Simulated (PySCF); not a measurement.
Ga(OH)3(OH2) (GaH5O4), SMILES O.[OH][Ga]([OH])[OH] (of its parts, which are bonded in the computed structure), neutral, multiplicity 1.

Geometry: PBE0-D3(BJ)/def2-SVP. The structure was generated by enumeration; whether it is a known compound was not checked. One conformer was computed; it need not be the lowest.

Level of theory: HF/def2-TZVP (PySCF).

Gas-phase values at a fixed geometry.

Computed frontier levels, gap, dipole moment and polarisability:
| Item | Value |
|---|---|
| highest occupied level | -12.79 eV |
| lowest empty level | 2.65 eV |
| orbital gap | 15.44 eV |
| dipole moment | 1.69 D |
| quadrupole, principal values (traceless, Buckingham form, about the centre of nuclear charge) | -5.22, -2.28, 7.50 D·Å |
| mean static polarisability | 35.8 bohr³ (5.31 Å³) |
| polarisability, principal values | 32.6, 37.1, 37.8 bohr³ |
